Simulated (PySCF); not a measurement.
## Nuclear quadrupole coupling in `C[C@@H](F)C[S@](C)=O`

C4H9FOS.
Geometry (PBE0-D3(BJ)/def2-SVP, Å), atoms numbered from 1 in this order:
```
atom  x, y, z in Å
C1    -2.3502   -0.1754    0.3855
C2    -0.8703   -0.3269    0.1270
F3    -0.5993    0.1225   -1.1602
C4    -0.0052    0.4416    1.0996
S5     1.7153   -0.2094    1.1600
C6     2.3072    0.3898   -0.4450
O7     1.5726   -1.7024    1.0278
H8    -2.6477    0.8842    0.3693
H9    -2.9188   -0.7074   -0.3906
H10   -2.6186   -0.6025    1.3626
H11   -0.5640   -1.3876    0.1753
H12    0.0095    1.5208    0.8811
H13   -0.3711    0.2948    2.1271
H14    2.3665    1.4877   -0.4353
H15    1.6385    0.0349   -1.2384
H16    3.3108   -0.0416   -0.5594
```

Field gradients from the PBE0/pcSseg-1 density (PySCF, non-relativistic), principal values in atomic units, ordered |Vxx| ≤ |Vyy| ≤ |Vzz|:

```tsv
atom	Vxx	Vyy	Vzz
S5	0.9700	1.1626	-2.1326
O7	-0.6777	-1.2553	1.9330
```

**Question.** Find the asymmetry η = (Vxx − Vyy)/Vzz and the couplings χ = eQV/h (234.96 MHz × Q in barn × V in au), with Q(33S) = −0.0678 b, Q(17O) = −0.0256 b.

**Answer.** 
| atom | environment | nucleus | η | χzz (MHz) | χxx (MHz) | χyy (MHz) |
| --- | --- | --- | --- | --- | --- | --- |
| S5 | sulfinyl sulfur | 33S | 0.09 | 33.97 | -15.45 | -18.52 |
| O7 | sulfinyl oxygen | 17O | 0.30 | -11.63 | 4.08 | 7.55 |

The tensor is traceless: Vxx + Vyy + Vzz = 0.

**Question.** What is Vzz at O7 in SI units (1 au = 9.71736 × 10²¹ V/m²)?

**Answer.** 1.9330 au = 18.784 × 10²¹ V/m².

**Question.** And the gradient at the other heavy atoms, for which no coupling is worked out here?

**Answer.** 
| atom | environment | Vzz (au) | η |
| --- | --- | --- | --- |
| C1 | methyl carbon | 0.058 | 0.37 |
| C2 | sp3 C–F carbon | 0.559 | 0.32 |
| F3 | alkyl fluorine | 2.999 | 0.02 |
| C4 | sp3 carbon bound to sulfur | 0.171 | 0.20 |
| C6 | S-methyl carbon | 0.215 | 0.34 |

Were the hydrogens deuterons (Q(2H) = 0.00286 b), χzz would run from 171 kHz (H11) to 196 kHz (H9, H14, H16 and H10).

The structure is a single PBE0-D3(BJ)/def2-SVP conformer in the gas phase; no vibrational or solvent corrections. The small basis limits the accuracy of the gradients.

Time and hardware: the PBE0/pcSseg-1 NMR shielding run behind this (16 atoms in its input) took 39 s (wall time) on one thread (processor not recorded).
